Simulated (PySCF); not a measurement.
C$_{6}$H$_{4}$Cl, charge +1, singlet, at a GFN2-xTB geometry (a state made from the parent by changing its charge). Base run: PySCF with DF-PBE/def2-SVP.

Input for PySCF:
```python
from pyscf import gto, scf, dft

mol = gto.M(
    atom='''
Cl   -1.221671    1.772237    0.108305
C    -0.251780    0.365249    0.022321
C    -0.858377   -0.890493   -0.030481
C    -0.087569   -2.070234   -0.101888
C     1.186773   -1.721612   -0.105211
C     1.967008   -0.656206   -0.064731
C     1.138642    0.483922    0.005635
H    -1.934188   -1.003036   -0.018605
H    -0.534896   -3.049297   -0.143472
H     3.041946   -0.587596   -0.078785
H     1.627361    1.448141    0.045806
''',
    basis='def2-svp',
    charge=1,
    spin=0,
    verbose=4,
)

mf = dft.RKS(mol)
mf.xc = 'pbe'
mf = mf.density_fit(auxbasis='def2-universal-jkfit')
mf.kernel()
mf.analyze()
```

Variants of this job, named by their change:

```csv
change,basis functions,E (Eh),HOMO (eV),HOMO-LUMO gap (eV),core-seconds (rough)
base,122,-690.05158,-11.51,0.50,10
basis = STO-3G,43,-682.54207,-10.59,0.20,4
basis = LANL2DZ,?,?,?,0.50,8
basis = pcseg-0,75,-689.23623,-11.80,0.42,7
basis = 6-31G*,110,-690.34067,-11.45,0.56,10
basis = def2-SV(P),110,?,?,?,10
basis = 6-31G**,122,-690.34711,-11.45,0.57,10
basis = pcseg-1,122,?,?,?,10
basis = cc-pV(D+d)Z,?,?,?,0.57,10
basis = 6-31+G*,138,-690.34526,-11.53,0.55,10
basis = 6-311G**,158,-690.42585,-11.58,0.58,20
basis = aug-pcseg-1,201,-690.31212,-11.58,0.57,20
basis = def2-TZVP,247,-690.46132,-11.53,0.62,30
```

Problem. What belongs in the gaps?

Solution. 
- basis = LANL2DZ, basis functions: 70
- basis = LANL2DZ, E (Eh): -245.23948
- basis = LANL2DZ, HOMO (eV): -11.62
- basis = def2-SV(P), E (Eh): -690.04128
- basis = def2-SV(P), HOMO (eV): -11.52
- basis = def2-SV(P), HOMO-LUMO gap (eV): 0.48
- basis = pcseg-1, E (Eh): -690.29985
- basis = pcseg-1, HOMO (eV): -11.65
- basis = pcseg-1, HOMO-LUMO gap (eV): 0.54
- basis = cc-pV(D+d)Z, basis functions: 127
- basis = cc-pV(D+d)Z, E (Eh): -690.38670
- basis = cc-pV(D+d)Z, HOMO (eV): -11.50

Totals compare only among sets that treat the same electrons; sets with core potentials leave the core out.
